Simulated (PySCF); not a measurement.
OY, doublet, at a GFN2-xTB geometry (such geometries of metal compounds can be far from the true shape) (core potentials on Y).

Here is a job for PySCF.
```python
from pyscf import gto, scf, dft, solvent

mol = gto.M(
    atom='''
Y    -0.000000   -0.000000   -0.320924
O     0.000000    0.000000    1.564504
''',
    basis='def2-svpd',
    ecp={'Y': 'def2-svpd'},
    charge=0,
    spin=1,
    verbose=4,
)

mf = dft.UKS(mol)
mf.xc = 'b3lyp'
mf = mf.PCM()
mf.with_solvent.method = 'IEF-PCM'
mf.with_solvent.eps = 19.264
mf.with_solvent.vdw_scale = 1.1
mf.kernel()
```

Task: Predict the <S^2> from B3LYP/def2-SVPD, IEF-PCM(2-propanol) (PySCF).

Result: 0.750

Task: Predict the total energy from B3LYP/def2-SVPD, IEF-PCM(2-propanol).

Result: -113.546324 Ha

Task: What Mulliken (on the basis functions themselves) charges in atom order does B3LYP/def2-SVPD, IEF-PCM(2-propanol) give?

Result: Y1 0.91, O2 -0.91

Task: What dipole moment does B3LYP/def2-SVPD, IEF-PCM(2-propanol) give?

Result: 10.21 D

Task: What number of basis functions does B3LYP/def2-SVPD, IEF-PCM(2-propanol) give?

Result: 57

These values belong to the state on which the SCF converged, which isn't shown to be the lowest.
